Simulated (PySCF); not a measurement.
C4H5FSi, SMILES F/C(C#C)=C\[SiH3]. Heavy atoms are numbered as in [CH:1]#[C:2]/[C:3]([F:4])=[CH:5]/[SiH3:6]. Hydrogens are named by the atom that carries them.

Geometry: PBE0-D3(BJ)/def2-SVP. The structure was generated by enumeration; whether it is a known compound was not checked.

Calculation: CAM-B3LYP/def2-TZVP run with PySCF.

Atomic charges (e), one atom of each kind:

| atom | meta-Löwdin | IAO | Löwdin |
|---|---|---|---|
| C1 (CH) | -0.16 | -0.19 | -0.05 |
| C2 | -0.05 | -0.04 | -0.07 |
| C3 | 0.31 | ? | -0.31 |
| F4 | -0.26 | -0.27 | 0.21 |
| C5 (CH) | -0.40 | -0.48 | -0.26 |
| Si6 (SiH3) | 0.52 | 0.66 | 0.29 |
| H on C1 | 0.18 | ? | 0.14 |
| H on C5 | 0.15 | ? | 0.16 |
| H on Si6 | -0.09 | ? | -0.03 |

Q: Some entries are withheld; supply them. (Estimate from the structure and the level; the computed values follow.)

A: 
- C3, IAO: 0.32
- H on C1, IAO: 0.21
- H on C5, IAO: 0.18
- H on Si6, IAO: -0.12

Q: Give the Mayer and Wiberg (Löwdin basis) orders of the bonds. (The exact figures need the calculation; the answer reports its results.)

A: 
```json
[
 {"bond": "C1–C2", "Mayer": "2.89", "Wiberg": "2.90"},
 {"bond": "C2–C3", "Mayer": "1.18", "Wiberg": "1.27"},
 {"bond": "C3–F4", "Mayer": "1.05", "Wiberg": "1.69"},
 {"bond": "C3–C5", "Mayer": "1.79", "Wiberg": "1.94"},
 {"bond": "C5–Si6", "Mayer": "0.94", "Wiberg": "1.13"}
]
```
